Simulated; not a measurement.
Gas-phase electronic energies from the program, PBE0-D4/def2-TZVP geometries. CBS: MP2 limit from def2 TZ/QZ plus the TZ coupled-cluster correction, frozen cores. This one scheme is used for every species. DFT in def2-TZVPP. B3LYP here is the variant with VWN-RPA as its local correlation; programs differ in this. Each species was taken in one conformer, which may not be the lowest.

`CCB(S)O[SiH3]` + `C[O][Al]([OH])[F]` → `C[O][Al]([F])[O][SiH3]` + `CCB(O)S`  (ligand exchange at the Si–O bond)

```tsv
level	ΔE (kJ/mol)	difference from CCSD(T)/CBS
PBE-D4	-19.2	1.5
PBE0-D4	-21.3	-0.6
B3LYP-D4	-19.6	1.1
ωB97X-V	-22.1	-1.4
ωB97M-V	-21.6	-0.9
B2PLYP	-23.2	-2.5
PBE	-22.3	-1.6
PBE0	-24.1	-3.4
B3LYP	-24.6	-3.9
MP2/def2-TZVPP	-20.7	0.0
SCS-MP2/def2-TZVPP	-22.4	-1.7
CCSD/def2-TZVPP	-23.5	-2.8
CCSD(T)/def2-TZVPP	-22.1	-1.4
HF/def2-QZVPP	-30.0	-9.3
SCS-MP2/def2-QZVPP	-21.9	-1.2
HF/CBS(def2)	-30.0	-9.3
CCSD(T)/CBS	-20.7	0
```

Largest T1 diagnostic among the species: 0.012.

In def2-TZVPP, CCSD(T) changes the Hartree–Fock value by +7.5 kJ/mol (the triples alone add +1.4 kJ/mol) and MP2 changes it by +8.9 kJ/mol. The D4 term adds +4.9 kJ/mol with B3LYP and +2.8 kJ/mol with PBE0; it sums over pairs of atoms, weighted by their polarisabilities, and B3LYP, whose exchange is more repulsive, gets the larger term.

CCSD(T)/CBS has its own doubt, a few kJ/mol and more with outer-core shells, so smaller differences from it don't rank the levels.

Wall-clock times of runs on species here (9 to 15 atoms): PBE0-D4/def2-TZVPP single point (4 runs), 1.4 to 4.1 s each on 2 to 4 threads, plus one NVIDIA H100 GPU for 2 of the runs; PBE0-D4/def2-TZVP vibrational analysis (2 runs), 3 to 4 min each on 2 to 4 threads. They ran on AMD EPYC 7R13 or Arm Neoverse V1 (where recorded). Some hosts and some GPUs were shared, so the times are rough. The program was a development build.
